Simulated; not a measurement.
SiC4. The state is a triplet with charge 0. Geometry r2SCAN-D4/def2-SVP; atoms count from 1.

```xyz
5

Si   -1.934    0.109    2.227
C    -0.781    0.044    0.898
C     0.049   -0.003   -0.058
C     0.924   -0.052   -1.065
C     1.742   -0.097   -2.002
```

The charge 0 triplet is spin-contaminated (final ⟨S²⟩ up to 2.16, 2.00 for a pure state). At PBE0-D4/def2-TZVP a singlet of charge 0 lies 1.83 eV below the triplet, each at its own geometry. The structure comes from a short search, and lower isomers may exist.

(1) Estimate the Mulliken populations from the PBE0/def2-TZVP orbitals of the program.

(2) Where does the spin sit?

(3) And the Mayer bond orders between bonded heavy atoms (over 0.3)?

Answers

(1) 
```tsv
atom	charge (e)	spin (α − β)
Si1	0.15	0.65
C2	0.04	-0.35
C3	-0.16	0.48
C4	-0.05	-0.37
C5	0.03	1.60
```
Mulliken values and Mayer orders depend strongly on the basis.

(2) Summed by element: Si 0.65, C 1.35, of 2 unpaired in all. Largest on single atoms: C5 1.60, Si1 0.65, C3 0.48.

(3) Si1–C2 1.24 (1.76 Å); C2–C3 2.39 (1.27 Å); C3–C4 1.57 (1.33 Å); C4–C5 2.43 (1.24 Å).
